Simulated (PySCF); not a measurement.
**Excitation energy of Po²⁺ by level of theory**

Po²⁺ [Xe] 4f14 5d10 6s2 6p2 (3P) → Po²⁺ [Xe] 4f14 5d10 6s1 6p2 7s1 (5P), as a difference of total energies. Calculation: PySCF 2.14, in aug-cc-pVQZ-PP with ECP60MDF (7s7p5d3f2g, 92 functions); a scalar-relativistic core potential. Correlated levels: valence: 5s2 5p6 5d10 frozen. The calculations carry no spin-orbit coupling.

```csv
method,excitation energy (eV)
UHF,20.867
LDA,23.226
B2PLYP,22.543
MP2 (valence),21.603
SCS-MP2 (valence),21.954
```

**Question.** How much does correlation contribute at MP2 (valence)?

**Answer.** 21.603 − (20.867) = 0.736 eV, measured against UHF.

Spin-orbit coupling is strong in these open shells (close to jj coupling). The scalar numbers leave it out and a first-order estimate fails, so it can dominate the gap to the real levels.

The promoted electron is Rydberg-like, and one or two diffuse shells describe it only roughly, which tends to raise the upper state.
